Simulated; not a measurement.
## One elementary step

Start structure (CH$_{6}$BFO, closed shell), relaxed at PBE0-D4/def2-TZVP:

B1  (0.021, -1.344, -0.230)
F2  (0.322, -1.031, -1.543)
H3  (-1.160, -1.455, 0.004)
H4  (0.781, -2.134, 0.283)
H5  (1.355, 0.179, 0.521)
O6  (0.403, 0.049, 0.600)
C7  (-0.293, 1.229, 0.164)
H8  (0.019, 2.071, 0.781)
H9  (-1.350, 1.022, 0.313)
H10  (-0.098, 1.415, -0.892)
(Å)

The step: CH₄O ([CH3][OH]) + BH₂F ([BH2][F]) → CH₅BO ([BH2][O][CH3]) + HF; bonds formed: F2–H5; dative contacts that become bonds: B1–O6; bonds broken: B1–F2, H5–O6. Computed with an electronic-structure code (basis: def2-TZVPP and def2-QZVPP); correlated methods freeze the cores. Extrapolation: Hartree–Fock as exp(−7.88 √X), correlation as X^−2.97. Energies below are by CCSD(T) at an estimated basis limit (MP2 extrapolated from triple and quadruple zeta, plus CCSD(T) − MP2 in triple zeta).

Question: What are the electronic barrier and the energy of the step, from the start structure to the end structure? (An estimate is asked for; the value comes from the calculation.)

Answer: By the calculation: Barrier 1.058 eV; step energy 0.137 eV (uphill); reverse barrier, their difference, 0.921 eV. Barrier and step energy count from the start structure, the reverse barrier from the end structure.

The saddle point: One imaginary mode of 790i cm⁻¹.
| pair | start (Å) | saddle (Å) | end (Å) |
| --- | --- | --- | --- |
| B1–O6 | 1.67 | 1.48 | 1.35 |
| F2–H5 | 2.61 | 1.08 | 0.94 |
| B1–F2 | 1.38 | 1.70 | 3.60 |
| H5–O6 | 0.96 | 1.31 | 1.68 |

Zero-point energy (harmonic, PBE0-D4): ZPE is 2.163 eV at the start and 2.034 eV at the saddle, so the barrier goes from 1.058 to 0.930 eV.

First-order rate constant out of the start structure at 298 K by transition-state theory, with harmonic vibrational free energies alone and no tunnelling: ΔA‡ = 0.941 eV, so k = (kB T/h) exp(−ΔA‡/kB T) ≈ 10^-3 s⁻¹ (an order of magnitude at best: rotation, the number of equivalent paths and anharmonicity are left out).

No T1 diagnostic of these runs exceeds 0.013.

The step is the kind of ligand exchange by which a precursor binds to a hydroxyl group, or is hydrolysed, in atomic layer deposition of oxides.

Labels in which every atom is bracketed show which atoms are joined, not bond orders.

For scale, one of the runs: CCSD(T)/def2-TZVPP, 208 basis functions, launched by `dft run in.yaml --threads 4 --pin off --events-out ev --progress --plain --max-ram 9574MiB`. Time: 44 s of wall clock on 4 CPU threads of an AMD EPYC 7R43; the host was shared. Peak host memory: 3.1 GiB.
